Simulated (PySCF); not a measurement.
Ranking problems on computed properties.

Each SMILES stands for a single optimised conformer of the isolated species, non-relativistic unless stated. Electronic properties by PySCF.

The conformers computed, where there is a choice (atom-mapped SMILES and torsion angles):
- `[CH3:1][PH:2][c:3]1[cH:4][cH:5][c:6]([Cl:7])[cH:8][cH:9]1`: C1–P2–C3–C4 -71°
- `[CH3:1][O:2][C@H:3]1[CH2:4][C:5]([CH3:6])=[C:7]1[C:8]([NH2:9])=[O:10]`: C1–O2–C3–C4 77°, C5–C7–C8–N9 166°, H–N9–C8–C7 -173°, H–N9–C8–C7 -13°
- `[CH3:1][O:2][CH2:3][C@@H:4]1[CH:5]=[CH:6][C@H:7]1[NH:8][CH:9]=[O:10]`: C1–O2–C3–C4 179°, O2–C3–C4–C5 -80°, C6–C7–N8–C9 -141°, C7–N8–C9–O10 2°
- `[CH2:1]=[CH:2][SiH2:3][C@H:4]([CH:5]=[O:6])[CH2:7][CH3:8]`: C1–C2–Si3–C4 -76°, C2–Si3–C4–C5 62°, Si3–C4–C5–O6 84°, Si3–C4–C7–C8 -173°
- `[CH3:1][O:2][C@@H:3]([CH2:4][F:5])[C@@H:6]([F:7])[O:8][CH3:9]`: C1–O2–C3–C4 78°, O2–C3–C4–F5 -84°, O2–C3–C6–F7 71°, C3–C6–O8–C9 175°
- `[F:1][C:2]([F:3])([F:4])[P:5]([CH2:6][PH2:7])[CH:8]1[CH2:9][CH2:10]1`: F1–C2–P5–C6 67°, C2–P5–C6–P7 176°, C2–P5–C8–C9 153°, H–P7–C6–P5 -50°, H–P7–C6–P5 42°
- `[SiH2:1]/[CH:2]=[C:3](\[Cl:4])[SiH2:5][Cl:6]`: C2–C3–Si5–Cl6 0°
- `[CH3:1][C:2]([CH3:3])[CH2:4][OH:5]`: C1–C2–C4–O5 -91°, H–O5–C4–C2 56°
- `[CH3:1][C:2](=[O:3])/[CH:4]=[CH:5]/[SiH:6]([CH3:7])[CH3:8]`: C1–C2–C4–C5 -176°, C4–C5–Si6–C7 22°

The conformers of `C=CP(CCP)C(F)(F)F`, `C[C@@H]1[C@H](C#N)CN[Si@H]1P` and `O=C[C@@H]1CCC[SiH2]C1` aren't listed.

(1) Rank by HOMO–LUMO gap, highest first (PBE0/pcSseg-1 at GFN2-xTB geometries).
A. `CO[C@@H](CF)[C@@H](F)OC`
B. `FC(F)(F)P(CP)C1CC1`
C. `C=C[SiH2][C@H](C=O)CC`
D. `C(P)CP(C(F)(F)F)C=C`
E. `CPc1ccc(Cl)cc1`
F. `CO[C@H]1CC(C)=C1C(N)=O`
G. `COC[C@@H]1C=C[C@H]1NC=O`

(2) Give the two extremes of that set in kcal/mol.

(3) Rank by HOMO energy, lowest first (PBE0/pcSseg-1 at GFN2-xTB geometries).
A. `COC[C@@H]1C=C[C@H]1NC=O`
B. `O=C[C@@H]1CCC[SiH2]C1`
C. `CO[C@@H](CF)[C@@H](F)OC`
D. `C=CP(CCP)C(F)(F)F`
E. `C[C@@H]1[C@H](C#N)CN[Si@H]1P`
F. `CPC1=CC=C(Cl)C=C1`

(4) By how much do the two ends of that ranking differ?

(5) Rank by smallest rotational constant, highest first (GFN2-xTB).
A. `CO[C@H]1CC(C)=C1C(N)=O`
B. `[SiH2]/C=C(\Cl)[SiH2]Cl` [radical]
C. `FC(F)(P(CP)C1CC1)F`
D. `C([C](C)C)O` [radical]
E. `CO[C@@H](CF)[C@@H](F)OC`
F. `C=C[SiH2][C@H](C=O)CC`

(6) Rank by dipole moment, lowest first (PBE0/pcSseg-1 at GFN2-xTB geometries).
A. `CO[C@@H](CF)[C@@H](F)OC`
B. `C(=C\[SiH](C)C)/C(=O)C`
C. `COC[C@@H]1C=C[C@H]1NC=O`
D. `C1(P(CP)C(F)(F)F)CC1`
E. `CO[C@H]1CC(C)=C1C(N)=O`

(7) Give the two extremes of that set in atomic units.

Results:

(1) A (9.10 eV), B (7.54 eV), G (7.15 eV), D (6.62 eV), F (6.27 eV), C (6.10 eV), E (5.91 eV).

(2) `CPc1ccc(Cl)cc1`: 136 kcal/mol; `CO[C@@H](CF)[C@@H](F)OC`: 210 kcal/mol.

(3) C (-7.54 eV), D (-7.43 eV), A (-7.24 eV), B (-7.12 eV), E (-6.86 eV), F (-6.67 eV).

(4) By 0.87 eV, between `CPc1ccc(Cl)cc1` and `CO[C@@H](CF)[C@@H](F)OC`.

(5) D (2.869 GHz), F (0.957 GHz), E (0.767 GHz), A (0.707 GHz), B (0.619 GHz), C (0.527 GHz).

(6) A (1.81 D), D (2.17 D), C (2.65 D), B (3.02 D), E (4.31 D).

(7) `CO[C@@H](CF)[C@@H](F)OC`: 0.71 au; `CO[C@H]1CC(C)=C1C(N)=O`: 1.69 au.

Cost: 12 timed runs behind this (inputs of 11 to 21 atoms) took 38 s to 2.2 min of wall time each (median 65 s), on one thread of various AMD EPYC, Arm Neoverse and Intel Xeon processors (where recorded). Some hosts were shared with other jobs, which can slow a run.
